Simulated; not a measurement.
The numbers below are computed, except where a source is named.
All-electron atom: Th14+ in [Xe] 4f14 5d8 (the NIST ground configuration).

Level of theory: scalar-relativistic Kohn-Sham, PBE, spin-unpolarised, spherical densities, point nucleus (a radial shooting solver on a logarithmic mesh with Libxc functionals).

Energy parts (eV):
part                       energy
total                  -718143.68
kinetic                 838332.31
electron-nucleus      -1794645.36
Hartree                 250284.49
exchange-correlation    -12115.13

Orbitals (lengths in bohr, moments of r in powers of bohr):
orbital  occ.  eigenvalue (eV)      <r>
1s          2        -110299.4  0.01408
2s          2        -20642.96  0.05918
2p          6        -17303.83  0.05486
3s          2        -5346.286   0.1526
3p          6        -4414.384   0.1565
3d         10        -3581.346   0.1422
4s          2        -1514.435   0.3313
4p          6        -1209.538   0.3560
4d         10        -894.2680   0.3698
4f         14        -556.8668   0.3682
5s          2        -503.3598   0.6876
5p          6        -407.8265   0.7653
5d          8        -303.0818   0.8729

The highest occupied level is 5d at -303.08 eV. The density falls to 0.001 e/bohr^3 at r = 2.04 bohr.

Timing: the run behind this took 0.17 s (wall time) on one thread (processor not recorded).
